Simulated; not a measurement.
Two isomers of CH6BClSi2: A = `ClC1B[SiH2][SiH2]1`, B = `ClC1[SiH2]B[SiH2]1`.

Program: an electronic-structure code. Geometries: PBE0-D4/def2-TZVP. ΔE: electronic, gas phase. CBS: MP2 limit from def2 TZ/QZ plus the TZ coupled-cluster correction, frozen cores. Functionals use def2-TZVPP. B3LYP here is the variant with VWN-RPA as its local correlation; programs differ in this. Close contacts that the SMILES don't draw, and that count in the energies: H···B 1.36 Å in `ClC1[SiH2]B[SiH2]1`.

(1) Which is lower in electronic energy at CCSD(T)/CBS, and by how much? (An estimate is asked.)

(2) Give E(B) − E(A) in kcal/mol with CCSD/def2-TZVPP, B3LYP, CCSD(T)/def2-TZVPP, HF/def2-TZVPP, ωB97M-V, B3LYP-D4, PBE-D4. (Estimate.)

Largest T1 diagnostic: 0.015.

Answers

(1) Computed: A, by 7.0 kcal/mol.

(2) The program gave: CCSD/def2-TZVPP 8.0, B3LYP 8.8, CCSD(T)/def2-TZVPP 7.5, HF/def2-TZVPP 12.4, ωB97M-V 6.8, B3LYP-D4 8.6, PBE-D4 7.3. None reverses the order clearly.

In def2-TZVPP, CCSD(T) changes the Hartree–Fock value by −4.9 kcal/mol (the triples alone add −0.5 kcal/mol) and MP2 changes it by −6.2 kcal/mol.

Wall times of runs on species here (11 atoms): PBE-D4/def2-TZVPP single point (2 runs), 3.4 to 3.6 s each; PBE0-D4/def2-TZVP vibrational analysis, 3.8 min. They ran on 4 threads of Arm Neoverse V1 (where recorded). Some hosts were shared, and the program was a development build.
